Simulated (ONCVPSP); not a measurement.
## Pseudopotential generation for Tb: ONCV, LDA (Perdew-Wang 92), scalar-relativistic.

Input for ONCVPSP 4.0.1:

```
# ATOM AND REFERENCE CONFIGURATION
# atsym  z   nc   nv     iexc    psfile
  Tb 65.00    8    6  -001012      upf
#
#   n    l    f
    1    0    2.00
    2    0    2.00
    2    1    6.00
    3    0    2.00
    3    1    6.00
    3    2   10.00
    4    0    2.00
    4    1    6.00
    4    2   10.00
    4    3    9.00
    5    0    2.00
    5    1    6.00
    6    0    1.50
    6    1    0.50
#
# PSEUDOPOTENTIAL AND OPTIMIZATION
# lmax
    3
#
#   l,   rc,      ep,       ncon, nbas, qcut
    0    2.10    0.00    4    8    7.30
    1    2.75    0.00    3    6    4.20
    2    0.60    0.00    3    8   17.70
    3    0.80    0.00    4    9   17.70
#
# LOCAL POTENTIAL
# lloc, lpopt,  rc(5),   dvloc0
    4    5    0.45    1.00
#
# VANDERBILT-KLEINMAN-BYLANDER PROJECTORs
# l, nproj, debl
    0    2    1.50
    1    2    3.20
    2    3    0.70
    3    2    1.60
#
# MODEL CORE CHARGE
# icmod, fcfact, rcfact
    3    4.75    1.25
#
# LOG DERIVATIVE ANALYSIS
# epsh1, epsh2, depsh
   -7.00    5.00    0.04
#
# OUTPUT GRID
# rlmax, drl
    6.00    0.01
#
# TEST CONFIGURATIONS
# ncnf
    4
# nvcnf
#   n    l    f
    6
    4    2   10.00
    4    3    9.00
    5    0    2.00
    5    1    6.00
    6    0    2.00
    6    1    0.00
#
    6
    4    2   10.00
    4    3    9.00
    5    0    2.00
    5    1    6.00
    6    0    1.00
    6    1    0.00
#
    6
    4    2   10.00
    4    3    9.00
    5    0    2.00
    5    1    6.00
    6    0    0.00
    6    1    0.00
#
    6
    4    2   10.00
    4    3    9.00
    5    0    1.00
    5    1    6.00
    6    0    2.00
    6    1    0.00
#
```

Command:

```bash
oncvpsp.x < Tb.dat > Tb.out
```

The program printed (shortened: citation, most of the input echo, consistency checks and plot data are left out):

```
ONCVPSP  (Optimized Norm-Conservinng Vanderbilt PSeudopotential)
scalar-relativistic version 4.0.1

LXC   Exchange
LXC     Slater exchange (LDA)
LXC     [1] P. A. M. Dirac,  Math. Proc. Cambridge Philos. Soc. 26, 376 (1930)
LXC   Correlation
LXC     Perdew & Wang (LDA)

sratom123: lschfb convergence ERROR n,l,iter=   4   3   4
```

The run stopped because the all-electron bound-state solver failed for one shell.

The run took about 0.06 s on one core of a shared server CPU.
